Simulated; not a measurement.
At4+, 81 electrons, occupied as [Xe] 4f14 5d10 6s1.75 6p1.25 (fractional occupations, a model configuration).

All-electron calculation, Dirac Kohn-Sham, AM05, spin-unpolarised, spherical densities, finite nucleus; open shells fill j = l - 1/2 first; Fermi nuclear charge, rms radius 5.5391 fm. Program: a radial shooting solver on a logarithmic mesh with Libxc functionals.

Energy parts (eV):
total: -623263.78
kinetic: 734622.17
electron-nucleus: -1581757.64
Hartree: 234828.72
exchange-correlation: -10957.03

Orbitals (lengths in bohr, moments of r in powers of bohr; r(90%) holds 90 % of the orbital's charge):
orbital  occ.  eigenvalue (eV)      <r>  r(90%)  small-component weight
1s1/2       2        -95645.31  0.01530  0.0281                1.06e-01
2s1/2       2        -17361.08  0.06363   0.100                2.46e-02
2p1/2       2        -16709.35  0.05198  0.0872                2.47e-02
2p3/2       4        -14112.75  0.06127  0.0995                2.15e-02
3s1/2       2        -4266.937   0.1654   0.244                8.33e-03
3p1/2       2        -3969.224   0.1560   0.235                8.29e-03
3p3/2       4        -3383.970   0.1729   0.259                7.35e-03
3d3/2       4        -2894.841   0.1498   0.233                7.24e-03
3d5/2       6        -2771.648   0.1549   0.240                7.00e-03
4s1/2       2        -1036.273   0.3634   0.521                2.92e-03
4p1/2       2        -905.3124   0.3634   0.527                2.83e-03
4p3/2       4        -758.9180   0.3986   0.577                2.46e-03
4d3/2       4        -545.5036   0.4001   0.595                2.26e-03
4d5/2       6        -518.1867   0.4112   0.611                2.17e-03
4f5/2       6        -239.7741   0.4148   0.653                1.81e-03
4f7/2       8        -233.2720   0.4207   0.662                1.78e-03
5s1/2       2        -227.6586   0.7888    1.12                8.40e-04
5p1/2       2        -180.6573   0.8334    1.19                7.52e-04
5p3/2       4        -150.5840   0.9188    1.32                6.34e-04
5d3/2       4         -83.3686    1.090    1.61                4.50e-04
5d5/2       6         -79.3537    1.124    1.66                4.25e-04
5f5/2       0         -22.3611    2.284    3.61                1.02e-04
5f7/2       0         -22.1775    2.314    3.65                9.91e-05
6s1/2    1.75         -57.6745    1.810    2.56                1.82e-04
6p1/2    1.25         -45.3639    2.030    2.90                1.45e-04
6p3/2       0         -40.6278    2.222    3.16                1.24e-04
6d3/2       0         -25.4506    2.930    4.21                7.64e-05
6d5/2       0         -24.9053    2.994    4.29                7.42e-05
7s1/2       0         -24.1376    3.675    5.12                5.76e-05

The highest occupied level is 6p1/2 at -45.364 eV. The density falls to 0.001 e/bohr^3 at r = 3.42 bohr. Summed over all electrons, <r^2> = 39.69 bohr^2, which gives a Langevin (diamagnetic) susceptibility term of -31.4 x 10^-6 cm^3/mol. The electron density at the nucleus is 3.494e+06 e/bohr^3.

Run on one thread of a shared host, so times are rough (Arm Neoverse V2): 0.18 s of CPU time, 0.18 s wall, 14 iterations on 2266 mesh points.
